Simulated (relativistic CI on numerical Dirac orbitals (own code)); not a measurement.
Hyperfine structure of Ac3+, mass number 227

Computed by Dirac-Coulomb-Breit CI, separate exchange-only KLI orbitals for each configuration, model QED (radiative potential, 1s self-energy scaled to tabulated hydrogen-like ionisation energies), valence Slater integrals scaled by 0.85, P86 correlation energy added to each configuration (own radial code, finite nucleus).

Configurations in the expansion (outside the closed core [Xe] 4f14 5d10): 6s2 6p6, 6s2 6p5 6d, 6s2 6p5 6f, 6s2 6p5 5f, 6s2 6p5 7s, 6s2 6p5 7p, 6s 6p6 6d, 6s2 6p5 8s, 6s2 6p5 7d, 6s2 6p5 8p, 6s 6p6 6f, 6s2 6p5 5g. Double excitations out of closed p, d and f shells are left out; levels of such configurations are missing from the list, as are those of other unlisted configurations, and high levels can miss mixing partners.

Nuclear spin I = 3/2, μ = 1.1 μN, Q = 1.74 b (tables of Stone and Pyykkö). The electronic factors are computed for point nuclear moments, without core polarisation; leaving it out makes A of s and p electrons in near-neutral atoms 20 to 40 % too small, and it can dominate for d and f shells.

```
           Level  E (cm⁻¹)  A (MHz)  B (MHz)
6s2 6p5 6d 3P°_1  144668.8    670.3     2520
6s2 6p5 6d 3P°_2  149987.0     1194     2260
6s2 6p5 6d 3F°_4  150790.4     1015   -10600
6s2 6p5 6d 3F°_3  150906.7     1474   -10900
 6s2 6p5 5f 3D_1  151757.4    -1285     -907
6s2 6p5 6d 1D°_2  154766.9     1253     1150
 6s2 6p5 5f 3D_2  155918.2     -106     2690
 6s2 6p5 5f 3G_5  159212.3    775.5   -10500
```

Levels with J = 0, under 50 % of one LS term, or S terms without an open s electron are left out. Small factors come from cancelling terms and can be off by tens of per cent or more.

Correlation outside the listed configurations is missing or only estimated: errors of thousands of cm⁻¹ between configurations and terms are usual at this charge. Rates and lifetimes follow the computed energies and can be off by large factors. The fine structure of a lone outer electron comes out too small, for d and f at times inverted, and misplaced configurations move strength between like terms.

(1) Give the hyperfine levels of 6s2 6p5 6d 3P°_1 relative to its centre of gravity.

Results:

(1) With K = F(F + 1) − I(I + 1) − J(J + 1), E = AK/2 + B[¾K(K + 1) − I(I + 1)J(J + 1)]/[2I(2I − 1)J(2J − 1)]: F = 1/2: 1473, F = 3/2: -3190, F = 5/2: 1635 MHz.

LS names give the leading component of a level, which can be under half, so a name can repeat, a term be missing and a line seem to break the LS rules.

Time and hardware: the run behind this needed 1.5 s on one thread of Arm Neoverse V2. The host was shared with other jobs.
